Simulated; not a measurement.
Species: Pa. Configuration: [Rn] 6d1.5 7s1.5 7p2 (fractional occupations, a model configuration). Method: scalar-relativistic Kohn-Sham, PBE, spin-polarised, spherical densities, finite nucleus; open shells are filled with parallel spins first (spin-orbit coupling, left out, can overturn this in heavy ions); Fermi nuclear charge, rms radius 5.6995 fm; computed with a radial shooting solver on a logarithmic mesh with Libxc functionals.

Normalised radial functions P(r) = r R(r), r in bohr:

| r | 6p up | 7s up | 6d up |
|---|---|---|---|
| 0.001473 | 0.0040 | 0.0320 | 0.0000 |
| 0.0024 | 0.0086 | 0.0412 | 0.0001 |
| 0.00391 | 0.0185 | 0.0490 | 0.0003 |
| 0.00637 | 0.0382 | 0.0496 | 0.0010 |
| 0.01046 | 0.0748 | 0.0329 | 0.0037 |
| 0.01704 | 0.1275 | -0.0087 | 0.0122 |
| 0.02776 | 0.1681 | -0.0622 | 0.0358 |
| 0.04558 | 0.1102 | -0.0655 | 0.0877 |
| 0.07426 | -0.1051 | 0.0388 | 0.1480 |
| 0.121 | -0.2227 | 0.1010 | 0.1071 |
| 0.1971 | 0.1364 | -0.0844 | -0.1183 |
| 0.3236 | 0.2528 | -0.0753 | -0.1821 |
| 0.5272 | -0.4078 | 0.2122 | 0.2048 |
| 0.8588 | -0.1036 | -0.1188 | 0.2607 |
| 1.41 | 0.8457 | -0.2515 | -0.3775 |
| 2.297 | 0.6114 | 0.4121 | -0.6907 |
| 3.743 | 0.1133 | 0.5869 | -0.4023 |
| 6.097 | 0.0043 | 0.1972 | -0.0910 |
| 10.01 | 0.0000 | 0.0149 | -0.0055 |
| 16.31 | 0.0000 | 0.0002 | -0.0001 |

6p up: eigenvalue -30.912 eV, 4 radial nodes at r = 0.0604, 0.172, 0.396, 0.901 bohr, <r> = 1.78 bohr, 90 % of the charge inside 2.54 bohr. 7s up: eigenvalue -7.538 eV, 6 radial nodes at r = 0.0157, 0.0643, 0.165, 0.362, 0.770, 1.73 bohr, <r> = 3.59 bohr, 90 % of the charge inside 5.13 bohr. 6d up: eigenvalue -7.502 eV, 3 radial nodes at r = 0.157, 0.421, 1.08 bohr, <r> = 2.66 bohr, 90 % of the charge inside 3.99 bohr.

Run time: the calculation behind this took 0.26 s (wall time) on one thread (processor not recorded).
